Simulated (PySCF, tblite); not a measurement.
Isomers of C3H10O2Si2, one GFN2-xTB conformer each. Single-point energies are computed at PBE0/pcSseg-1 (PySCF, gas phase, no added dispersion term), electronic only.

| SMILES | GFN2-xTB relative energy (kcal/mol) |
| --- | --- |
| CO[SiH2]O/C=C/[SiH3] | 1.2 |
| O[SiH](O)C1C[SiH2]C1 | 4.3 |
| C=CO[SiH2]OC[SiH3] | 0.6 |
| O=C(CC[SiH3])O[SiH3] | 0.0 |

Conformers: `[CH3:1][O:2][SiH2:3][O:4]/[CH:5]=[CH:6]/[SiH3:7]` with C1–O2–Si3–O4 57°, O2–Si3–O4–C5 177°, Si3–O4–C5–C6 -178°; `[OH:1][SiH:2]([OH:3])[CH:4]1[CH2:5][SiH2:6][CH2:7]1` with H–O1–Si2–O3 29°, O1–Si2–O3–H 171°, O1–Si2–C4–C5 -66°, Si2–C4–C5–Si6 136°, C4–C5–Si6–C7 -10°, C5–Si6–C7–C4 10°, Si2–C4–C7–Si6 -137°; `[CH2:1]=[CH:2][O:3][SiH2:4][O:5][CH2:6][SiH3:7]` with C1–C2–O3–Si4 0°, C2–O3–Si4–O5 180°, O3–Si4–O5–C6 180°, Si4–O5–C6–Si7 174°; `[O:1]=[C:2]([CH2:3][CH2:4][SiH3:5])[O:6][SiH3:7]` with O1–C2–C3–C4 26°, C2–C3–C4–Si5 -48°, O1–C2–O6–Si7 0°.

**Question.** What does PBE0/pcSseg-1 give for the same structures?

**Answer.** 
```csv
SMILES,PBE0/pcSseg-1 E (Eh),PBE0/pcSseg-1 (kcal/mol),GFN2-xTB (kcal/mol),point group
O[SiH](O)C1C[SiH2]C1,-849.23986,0.0,4.3,C1
O=C(CC[SiH3])O[SiH3],-849.20539,21.6,0.0,C1
CO[SiH2]O/C=C/[SiH3],-849.19199,30.0,1.2,C1
C=CO[SiH2]OC[SiH3],-849.17903,38.2,0.6,near Cs
```

GFN2-xTB puts O=C(CC[SiH3])O[SiH3] lowest instead; measured from each level's own lowest isomer, the values differ by up to 37.6 kcal/mol (C=CO[SiH2]OC[SiH3]: 0.6 against 38.2). As drawn, the lowest has a four-membered ring and an O–H bond, which the highest lacks; the highest has a C=C bond outside aromatic rings, which the lowest lacks.

**Question.** Which frontier levels, dipoles and rotational constants go with these structures?

**Answer.** 
```json
{"SMILES": "O[SiH](O)C1C[SiH2]C1", "HOMO (eV, PBE0/pcSseg-1)": "-7.24", "LUMO (eV)": "0.27", "dipole (D)": "1.48", "A, B, C (MHz)": "3729, 1004, 935.4"}
{"SMILES": "O=C(CC[SiH3])O[SiH3]", "HOMO (eV, PBE0/pcSseg-1)": "-8.14", "LUMO (eV)": "-0.26", "dipole (D)": "2.66", "A, B, C (MHz)": "4564, 867.6, 757.7"}
{"SMILES": "CO[SiH2]O/C=C/[SiH3]", "HOMO (eV, PBE0/pcSseg-1)": "-7.07", "LUMO (eV)": "0.09", "dipole (D)": "1.32", "A, B, C (MHz)": "6387, 549.6, 517.2"}
{"SMILES": "C=CO[SiH2]OC[SiH3]", "HOMO (eV, PBE0/pcSseg-1)": "-7.03", "LUMO (eV)": "0.40", "dipole (D)": "1.42", "A, B, C (MHz)": "7098, 628.7, 587.7"}
```

**Question.** What happens when harmonic zero-point energies from GFN2-xTB frequencies are added?

**Answer.** 
```
              SMILES  ZPE (kcal/mol)  electronic (kcal/mol)  with ZPE (kcal/mol)
O[SiH](O)C1C[SiH2]C1            77.5                    0.0                  0.0
O=C(CC[SiH3])O[SiH3]            73.7                   21.6                 17.8
CO[SiH2]O/C=C/[SiH3]            73.8                   30.0                 26.3
  C=CO[SiH2]OC[SiH3]            74.0                   38.2                 34.6
```

The zero-point energies span 3.8 kcal/mol. The order is unchanged.

Wall-clock times with 17 atoms in the input: PBE0/pcSseg-1 NMR shielding in PySCF (4 runs), 36 to 49 s each. They ran on one thread of various Arm Neoverse and Intel Xeon processors. The hosts were shared with other jobs.
